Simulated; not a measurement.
Results of a calculation; reference values are marked as such.
Am, 95 electrons, occupied as [Rn] 5f6 7s2 7p1 (not the ground configuration). Code: a radial shooting solver on a logarithmic mesh with Libxc functionals. Model: Dirac Kohn-Sham, PBE, spin-unpolarised, spherical densities, finite nucleus; open shells fill j = l - 1/2 first; Fermi nuclear charge, rms radius 5.9048 fm.

Normalised radial functions P(r) = r R(r) (large component), r in bohr:

| r | 5f7/2 |
|---|---|
| 0.001216 | 0.0000 |
| 0.001997 | 0.0000 |
| 0.003305 | 0.0000 |
| 0.005428 | 0.0000 |
| 0.008985 | 0.0001 |
| 0.01475 | 0.0005 |
| 0.02442 | 0.0032 |
| 0.04011 | 0.0163 |
| 0.06586 | 0.0683 |
| 0.109 | 0.2176 |
| 0.179 | 0.4336 |
| 0.2963 | 0.3761 |
| 0.4866 | -0.2585 |
| 0.8056 | -0.8889 |
| 1.323 | -0.8103 |
| 2.172 | -0.3969 |
| 3.596 | -0.1136 |
| 5.905 | -0.0177 |
| 9.775 | -0.0009 |
| 16.05 | 0.0000 |

5f7/2 (empty): eigenvalue -7.054 eV, 1 radial node at r = 0.413 bohr, <r> = 1.30 bohr, 90 % of the charge inside 2.11 bohr.

Run time: the run behind this took 0.23 s on one thread of Intel Xeon Platinum 8488C. The host was shared with other jobs.
